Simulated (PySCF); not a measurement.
Nuclear quadrupole coupling in `C=C(C)[Si@H](Cl)/C=C\C`

C6H11ClSi.
SMILES with atom numbers: `[CH2:1]=[C:2]([CH3:3])[Si@H:4]([Cl:5])/[CH:6]=[CH:7]\[CH3:8]` (hydrogens: H9, H10 on C1; H11, H12, H13 on C3; H14 on Si4; H15 on C6; H16 on C7; H17, H18, H19 on C8)

Structure used (GFN2-xTB), in Å, numbered top down from 1:
```xyz
19
C6H11ClSi angstrom
C      1.2372    1.3200   -0.2849
C      1.4190    0.0664    0.1102
C      2.6744   -0.3525    0.8159
Si     0.1349   -1.2942   -0.2029
Cl     1.0039   -2.7106   -1.3805
C     -1.3722   -0.6624   -1.1316
C     -2.2905    0.1788   -0.6712
C     -2.3087    0.7959    0.6834
H      0.3419    1.6321   -0.7959
H      1.9772    2.0877   -0.1137
H      2.4356   -0.7863    1.7861
H      3.3464    0.4905    0.9630
H      3.1901   -1.1156    0.2342
H     -0.2055   -1.9618    1.0611
H     -1.4945   -1.0321   -2.1426
H     -3.1209    0.4699   -1.3060
H     -2.3030    1.8823    0.5972
H     -1.4513    0.4844    1.2721
H     -3.2237    0.5168    1.2055
```

Field gradients from the PBE0/pcSseg-1 density (PySCF, non-relativistic), principal values in atomic units, ordered |Vxx| ≤ |Vyy| ≤ |Vzz|:

```json
{"atom": "Cl5", "Vxx": "-1.0008", "Vyy": "-1.0749", "Vzz": "2.0757"}
```

Q: Find the asymmetry η = (Vxx − Vyy)/Vzz and the couplings χ = eQV/h (234.96 MHz × Q in barn × V in au), with Q(35Cl) = −0.0817 b.

A: 
| atom | environment | nucleus | η | χzz (MHz) | χxx (MHz) | χyy (MHz) |
| --- | --- | --- | --- | --- | --- | --- |
| Cl5 | silicon-bound chlorine | 35Cl | 0.04 | -39.85 | 19.21 | 20.63 |

The gradient is axial or nearly so (η below 0.05) at Cl5. 

Q: What is Vzz at Cl5 in SI units (1 au = 9.71736 × 10²¹ V/m²)?

A: 2.0757 au = 20.171 × 10²¹ V/m².

Q: What couplings would deuterons (Q(2H) = 0.00286 b) have in place of the hydrogens, at this geometry?

A: 
```csv
atom,bonded to,bond length (Å),Vzz (au),η,χzz (kHz)
H9,C1,1.077,0.3336,0.05,224
H10,C1,1.080,0.3309,0.05,222
H11,C3,1.089,0.3115,0.03,209
H12,C3,1.088,0.3137,0.03,211
H13,C3,1.089,0.3089,0.03,208
H14,Si4,1.469,0.1570,0.02,105
H15,C6,1.083,0.3259,0.05,219
H16,C7,1.085,0.3172,0.05,213
H17,C8,1.090,0.3107,0.02,209
H18,C8,1.086,0.3155,0.05,212
H19,C8,1.090,0.3110,0.02,209
```

Isolated species at its GFN2-xTB geometry (one conformer only). GFN2-xTB bond lengths can be off by several hundredths of an ångström, more for odd bonds, and the gradients follow them. The small basis limits the accuracy of the gradients.

The PBE0/pcSseg-1 NMR shielding run behind this (19 atoms in its input) took 61 s (wall time) on one thread of Arm Neoverse N1, with a peak memory of 0.93 GiB. The host was shared with other jobs, which can slow a run.
